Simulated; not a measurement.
Intended: methyl ethyl ether (C3H8O), singlet, at a GFN2-xTB geometry, CCSD/STO-3G.

Here is a job for the program.
Input:
```yaml
crystal:
  periodic: [false, false, false]
  atoms:
    - {symbol: O, position_ang: [0.02217187, -0.70637156, -0.00891756]}
    - {symbol: C, position_ang: [-0.00191006, 0.70379066, 0.00906344]}
    - {symbol: C, position_ang: [1.31940794, -1.23577614, -0.00427645]}
    - {symbol: C, position_ang: [-1.44920700, 1.16750381, 0.00224778]}
    - {symbol: H, position_ang: [0.51537054, 1.07502478, 0.90896197]}
    - {symbol: H, position_ang: [0.53111673, 1.09799856, -0.87167144]}
    - {symbol: H, position_ang: [1.21557456, -2.31874503, -0.01916715]}
    - {symbol: H, position_ang: [1.88715969, -0.91090045, -0.88622004]}
    - {symbol: H, position_ang: [1.87140251, -0.93389025, 0.89565558]}
    - {symbol: H, position_ang: [-1.94985378, 0.79906787, -0.88859537]}
    - {symbol: H, position_ang: [-1.96544310, 0.77632297, 0.87429802]}
    - {symbol: H, position_ang: [-1.49244744, 2.25298407, 0.01587030]}
basis:
  gaussian:
    orbitals: STO-3G
magnetization: {spin_polarized: true, initial_magnetization: 2}
correlation: {method: ccsd}
```

It wrote (shortened):

```
Functional definition: HF
395 factors; integrals over basis functions are off by at most 3.3e-5 eV
mean field evaluation 1: about -5176.7508 eV, gradient 1.3e1 eV
mean field evaluation 2: about -5177.1609 eV, gradient 1.3e1 eV
mean field evaluation 4: about -5179.6808 eV, gradient 2.1e0 eV
mean field evaluation 8: about -5179.7832 eV, gradient 3.8e-4 eV
mean field evaluation 16: about -5179.2677 eV, gradient 2.1e0 eV
mean field evaluation 32: about -5177.4172 eV, gradient 5.5e-1 eV
mean field evaluation 64: about -5174.7561 eV, gradient 2.2e-1 eV
mean field evaluation 96: about -5177.4150 eV, gradient 1.1e-3 eV
mean field -5179.78024924 eV, -190.3534131785 hartree, gradient 2.7e-6 eV, S^2 2.009842; 5 other end points of the search recorded, 0 dependent functions left out
determinant -5179.78024924 eV, -190.3534131785 hartree, with singles and doubles -5186.40344850 eV, -190.5968112617 hartree
determinant -5177.41498891 eV, -190.2664914644 hartree, with singles and doubles -5184.08549254 eV, -190.5116279515 hartree
determinant -5176.86129709 eV, -190.2461436655 hartree, with singles and doubles -5183.65036024 eV, -190.4956371343 hartree
4 core orbitals not correlated
reference -5179.78024924 eV, -190.3534131785 hartree; 14, 12 occupied and 10, 12 virtual orbitals, 395 factors
second order -4.84434968 eV of doubles, -0.00000000 eV of singles
cycle   1  -6.62295198 eV  change    2.5e-4 eV  update   1.6e-3
cycle   2  -6.62262787 eV  change    3.2e-4 eV  update   1.2e-3
cycle   3  -6.62263845 eV  change   -1.1e-5 eV  update   5.0e-4
cycle   4  -6.62288528 eV  change   -2.5e-4 eV  update   2.5e-4
cycle   5  -6.62329280 eV  change   -4.1e-4 eV  update   9.1e-5
cycle   6  -6.62344166 eV  change   -1.5e-4 eV  update   4.7e-5
cycle   7  -6.62341669 eV  change    2.5e-5 eV  update   2.9e-5
cycle   8  -6.62333420 eV  change    8.2e-5 eV  update   1.1e-5
cycle   9  -6.62332993 eV  change    4.3e-6 eV  update   2.8e-6
Total energy: -5186.40357917 eV, -190.5968160640 hartree
```

Problem. What went wrong, and how is it mended?

Solution. 2 unpaired electrons were typed, another state of the same parity. The run ends without an error, but with the wrong result: -190.59682 Eh against -190.96654 Eh for the correct input (232.0 kcal/mol). Signs: <S^2> 2.01 in place of 0.00. Mend: 0.
```diff
     orbitals: STO-3G
-magnetization: {spin_polarized: true, initial_magnetization: 2}
+magnetization: {spin_polarized: false}
 correlation: {method: ccsd}
```
